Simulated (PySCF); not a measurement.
**[Y(CO)]3+ at several levels of theory**

Computed with PySCF 2.14.0 (density fitting, no spin-orbit coupling) at the geometry relaxed with PBE0:

```xyz
3
[Y(CO)]3+ (singlet)
Y     0.0000    0.0000   -0.8301
C     0.0000    0.0000    1.6842
O     0.0000    0.0000    2.7950
```

| level | basis | state | HOMO (eV) | gap (eV) | charge on Y1 (e) | dipole about the centre of mass (D) | largest force component (eV/Å) |
| --- | --- | --- | --- | --- | --- | --- | --- |
| PBE0 | Y def2-SVP with ECP28, C def2-SVP, O def2-SVP | singlet | -29.20 | 7.18 | 2.58 | 5.62 | 0.00 |
| CAM-B3LYP | the same | singlet | -30.60 | 9.72 | 2.59 | 5.80 | 0.37 |
| PBE0 | Y def2-TZVP with ECP28, C def2-TZVP, O def2-TZVP | singlet | -29.04 | 7.05 | 2.54 | 5.52 | 0.63 |

Charges are Mulliken's, which hang on the basis. The relaxation used the grid (50, 194), these runs (75, 302) or, all-electron (x2c bases, spin-free X2C Hamiltonian), (99, 590).

**Question.** What does B3LYP with Y def2-SVP with ECP28, C def2-SVP, O def2-SVP give here?

**Answer.** state singlet, HOMO (eV) -28.89, gap (eV) 6.49, charge on Y1 (e) 2.57, dipole about the centre of mass (D) 5.55, largest force component (eV/Å) 0.44. Time: 0.9 s on 2 threads of Intel(R) Xeon(R) Platinum 8559C (Emerald Rapids), on a shared host, from an already converged density.

In the first row's basis the gap widens with exact exchange: 6.5 to 7.2 eV for B3LYP, PBE0 (a fixed share); 9.7 eV for CAM-B3LYP (rising or full at long range).
